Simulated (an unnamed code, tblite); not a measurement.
Cost and result up the ladder for C10H12CuF6O6 (relaxed from a model of cis-Cu(H2O)2(tfac)2, whose bonding it doesn't keep) (35 atoms). Total charge 0; doublet. Geometry: PBE-D4/def2-SVP.

```xyz
35

Cu   -0.426    0.592    0.933
O    -1.551   -2.206    2.126
H    -0.629   -1.984    2.392
H    -1.470   -2.140    1.139
O    -1.945    0.351    2.293
H    -1.979   -0.675    2.328
H    -2.739    0.629    1.795
O    -1.129   -1.093   -0.309
C    -1.516   -0.917   -1.504
C    -1.674   -2.147   -2.372
C    -1.834    0.360   -2.060
C    -1.895    1.552   -1.328
C    -2.395    2.827   -2.046
F    -3.514    3.285   -1.444
F    -2.685    2.618   -3.350
F    -1.460    3.794   -1.980
O    -1.625    1.772   -0.099
H    -2.454   -2.804   -1.934
H    -0.728   -2.727   -2.358
H    -1.948   -1.913   -3.417
H    -2.124    0.408   -3.116
O     0.708   -0.576    2.059
C     1.980   -0.702    1.961
C     2.606   -1.716    2.889
C     2.799    0.019    1.060
C     2.303    0.952    0.133
C     3.302    1.647   -0.823
F     3.017    1.314   -2.099
F     4.585    1.295   -0.578
F     3.207    2.984   -0.704
O     1.106    1.321   -0.059
H     2.203   -2.724    2.655
H     2.315   -1.489    3.934
H     3.707   -1.743    2.810
H     3.879   -0.166    1.076
```

The unnamed code on 2 threads of AMD EPYC 7R13 on a shared host and a share (18 GiB) of an NVIDIA H100 80GB HBM3; xTB runs through tblite on one thread. Times are rough, summed over both states, and most runs start from the orbitals of an earlier one. PBE0-D4/def2-TZVP serves as the yardstick here, not as an exact answer. The other state is a triplet.

The xTB rows come from tblite. Correlated methods freeze 31 core orbitals. Single mean-field runs in def2-TZVP are fitted with def2-universal-jkfit. HOMO above LUMO, or a gap near zero within one spin, warns that the state may not be the lowest or that an electron is smeared out. In the doublet geometry the species has come apart into loosely held pieces. No other spin state of charge 0 was run. In the triplet geometry the species has come apart into loosely held pieces. The order of the spin states hangs on the level: the singlet lies 0.10 eV below the triplet at PBE-D4/def2-TZVP, but 0.56 eV above it at PBE0-D4/def2-TZVP. The singlet is doubtful at PBE0-D4/def2-TZVP (restricted singlet with a triplet 0.56 eV lower at the same geometry).

Second-order perturbation terms are unreliable where d shells bring near-degenerate states, and here PBE-QIDH/def2-TZVP lies more than 0.4 eV from the median of the functionals without such a term.

Correlated methods converge slowly with the basis.

Raw xTB energies of ions are shifted by several eV, and xTB has no spin-polarisation term.

```
                         level  functions  vertical IE (eV)  difference from PBE0-D4/def2-TZVP (eV)                                     remarks
PBE-D4/def2-TZVP (with forces)        799              8.13                                   -0.63  gap within one spin near zero (+1 triplet)
                      GFN1-xTB        121             13.42                                    4.66                                           –
             PBE0-D4/def2-TZVP        799              8.75                                    0.00                                           –
                      GFN2-xTB        109             13.48                                    4.72                                           –
            PBE-QIDH/def2-TZVP        799              9.10                                    0.34  spin-contaminated (⟨S²⟩ 2.13) (+1 triplet)
```

Problem. Estimate how long each takes.

Solution. PBE-D4/def2-TZVP (with forces) 29 s; PBE0-D4/def2-TZVP 39 s; PBE-QIDH/def2-TZVP 43 s. On shared hardware such times vary by a factor of up to 3.
